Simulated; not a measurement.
Two members of one family (Series SnCl4L2), computed with an electronic-structure code in the gas phase; def2 core potentials for Sn, no spin–orbit coupling. The two geometries come from different levels. Binding counts from free atoms in the multiplicity of their measured ground term, without zero-point energy. A dash marks a value that wasn't run or was left out as unsound. The structures are stationary points that may keep the symmetry of their start. Remarks come from the PBE and PBE0 runs and from stability tests at other levels; not every state was tested. HOMO above LUMO (over both spins in singlets and doublets, within one spin in higher multiplets; at PBE or PBE0), or a gap under 0.15 eV within one spin, warns that the state may not be the lowest or that an electron is smeared out.

First: cis-Sn(H2O)2Cl4 (singlet, charge 0, PBE0-D4/def2-SVP geometry).

Cartesian coordinates in Å:
```
Sn 0.092 -0.704 -0.279
O 1.394 1.112 0.396
H 1.474 1.592 -0.447
H 2.274 0.746 0.580
Cl -1.625 -2.176 -0.950
O -1.636 0.740 0.339
H -1.747 0.490 1.273
H -2.424 0.412 -0.122
Cl 2.147 -1.808 -0.631
Cl -0.055 -1.069 2.079
Cl 0.107 0.665 -2.239
```

| level | HOMO (eV) | LUMO (eV) | gap (eV) | vertical IE (eV) | vertical triplet (eV) | binding per atom (eV) |
| --- | --- | --- | --- | --- | --- | --- |
| PBE-D4/def2-SVP | -7.03 | -3.41 | 3.62 | – | – | 3.19 |
| PBE-D4/def2-TZVP | -7.36 | -3.68 | 3.67 | 9.87 | 3.76 | 3.17 |
| r2SCAN-D4/def2-TZVP | -7.74 | -3.56 | 4.18 | – | 4.12 | 3.14 |
| PBE0-D4/def2-SVP | -8.56 | -2.66 | 5.91 | – | – | 3.09 |
| PBE0-D4/def2-TZVP | -8.80 | -2.86 | 5.94 | 10.58 | 4.47 | 3.09 |

Remarks: gap within one spin near zero at PBE or PBE0 (+1 doublet), gap within one spin near zero at PBE or PBE0 (triplet).

Second: cis-Sn(NCMe)2Cl4 (singlet, charge 0, PBE-D4/def2-SVP geometry).

```xyz
17

Sn    0.7098   -0.4982   -0.8934
N    -1.5546   -0.8357    0.0532
C    -2.4224   -1.5828   -0.1819
C    -3.4467   -2.5430   -0.5342
H    -3.0496   -3.1649   -1.3633
H    -4.3674   -2.0294   -0.8747
H    -3.6872   -3.1972    0.3264
Cl    2.9298    0.1235   -1.5382
N     0.9159    1.3102    0.7587
C     1.6658    2.1220    1.1319
C     2.6420    3.1085    1.5496
H     3.5488    2.9839    0.9227
H     2.9159    2.9613    2.6131
H     2.2457    4.1333    1.4120
Cl    0.1560   -2.3159   -2.3579
Cl   -0.4733    1.2219   -2.0570
Cl    1.2715   -1.7974    1.0329
```

Q: What does the change do? Estimate second minus first.

A: 
| level | Δ HOMO (eV) | Δ LUMO (eV) | Δ gap (eV) | Δ vertical IE (eV) | Δ vertical triplet (eV) | Δ binding per atom (eV) |
| --- | --- | --- | --- | --- | --- | --- |
| PBE-D4/def2-SVP | 0.72 | 0.06 | -0.65 | – | – | 0.95 |
| PBE-D4/def2-TZVP | 0.71 | 0.09 | -0.62 | -0.85 | -0.62 | 0.93 |
| r2SCAN-D4/def2-TZVP | 0.74 | 0.07 | -0.67 | – | -0.65 | 0.83 |
| PBE0-D4/def2-SVP | 0.75 | 0.05 | -0.71 | – | – | 0.92 |
| PBE0-D4/def2-TZVP | 0.74 | 0.06 | -0.68 | -0.86 | -0.61 | 0.89 |

Remarks: gap within one spin near zero at PBE or PBE0 (+1 doublet), gap within one spin near zero at PBE or PBE0 (triplet).

Timing: 24 timed runs behind this (inputs of 11 to 17 atoms) needed 1.4 to 65 s of wall time each (median 8.8 s), on 2 to 4 threads of AMD EPYC 7B13 or AMD EPYC 7R13, plus one NVIDIA H100 GPU for 9 of the runs. Of these: PBE-D4/def2-SVP single point (3 runs, 11 to 17 atoms), 1.4 to 4.5 s each on 2 to 4 threads; PBE-D4/def2-TZVP single point (6 runs, 11 to 17 atoms), 3.8 to 12 s each on 2 to 4 threads, plus one NVIDIA H100 GPU for 3 of the runs; PBE0-D4/def2-TZVP single point (6 runs, 11 to 17 atoms), 9 to 24 s each on 2 to 4 threads, plus one NVIDIA H100 GPU for 3 of the runs; PBE-D4/def2-SVP relaxation (17 atoms), 65 s on one NVIDIA H100 GPU, with 2 threads. This isn't a like-for-like benchmark. The hosts and some GPUs were shared, so the times are rough. The program was a development build.
